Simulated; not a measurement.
`CC(C)[O][Sn][O]C(C)C` + `CC(C)[O][Zn][F]` → `CC(C)[O][Sn][F]` + `CC(C)[O][Zn][O]C(C)C`  (redistribution)

Calculated with an electronic-structure code (gas phase, PBE0-D4/def2-TZVP geometries, no zero-point term in ΔE). CCSD(T)/CBS adds triple-zeta CCSD(T) − MP2 to the extrapolated MP2 energy (def2 sets, frozen cores). Functionals use def2-TZVPP. Elements past krypton have def2 core potentials. For Sn outer-core shells are correlated without core-valence functions, which leaves a few kJ/mol of doubt a bond. Scalar relativity is left out up to krypton. Each species was taken in one conformer, which may not be the lowest.

```json
{"level": "PBE-D4", "ΔE (eV)": "-0.13"}
{"level": "ωB97X-V", "ΔE (eV)": "-0.12"}
{"level": "B2PLYP", "ΔE (eV)": "-0.08"}
{"level": "r2SCAN", "ΔE (eV)": "-0.14"}
{"level": "PBE0", "ΔE (eV)": "-0.12"}
{"level": "MP2/def2-TZVPP", "ΔE (eV)": "-0.03"}
{"level": "SCS-MP2/def2-QZVPP", "ΔE (eV)": "-0.01"}
{"level": "HF/CBS(def2)", "ΔE (eV)": "0.01"}
```

Task: What does CCSD(T)/CBS give? (Estimate.)

Result: The calculation gave: -0.04 eV. The listed levels differ from it by -0.09, -0.08, -0.04, -0.10, -0.08, 0.01, 0.03, 0.05 eV.

Largest T1 diagnostic among the species: 0.016.

Wall times of runs on species here (13 to 23 atoms): PBE-D4/def2-TZVPP single point (4 runs), 3.8 to 7.5 s each; CCSD(T)/def2-TZVPP single point (2 runs), 13 to 74 s each. They ran on one NVIDIA H100 GPU, with 2 to 4 threads of AMD EPYC 7R13 (where recorded). Some hosts and some GPUs were shared with other jobs. The program was a development build.
